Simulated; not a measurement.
An input meant for Na₄H₄ (charge 0, singlet; atoms displaced at random, 0.03 Å in each coordinate; with a point charge).

```yaml
crystal:
  periodic: [false, false, false]
  atoms:
    - {symbol: Na, position_ang: [1.643392, 0.930321, 0.244548]}
    - {symbol: Na, position_ang: [-1.393678, 0.927392, 0.830417]}
    - {symbol: Na, position_ang: [-0.346998, -0.155587, -1.832508]}
    - {symbol: Na, position_ang: [0.192750, -1.750654, 0.745577]}
    - {symbol: H, position_ang: [1.480116, -0.975284, -0.932782]}
    - {symbol: H, position_ang: [-1.660466, -0.982482, -0.314690]}
    - {symbol: H, position_ang: [0.365571, 0.103033, 1.912263]}
    - {symbol: H, position_ang: [-0.159089, 1.746437, -0.735528]}
basis:
  gaussian: {orbitals: pcseg-2, point_charges: [{charge: 1.00, position_ang: [4.955, -0.607, 0.793]}]}
magnetization: {spin_polarized: true, initial_magnetization: 0}
hamiltonian: {xc: {name: PBE}, dispersion: d3bjatm}
scf: {max_iter: 3}
output: {forces: true}
```

```sh
$ dft run in.yaml --threads 4 --pin off --events-out ev --progress --plain --max-ram 3916MiB
```

Output, abridged:

```
Error: invalid value for `basis.gaussian`: such a run doesn't read scf.max_iter; remove what it names
```

Q: What is wrong with this run?

A: The input holds a key that doesn't belong there. The program refused the input.

The calculation behind this (8 atoms in its input) lasted 0.05 s of wall time on 4 threads of Arm Neoverse V2. The host was shared with other jobs. The program was a development build.
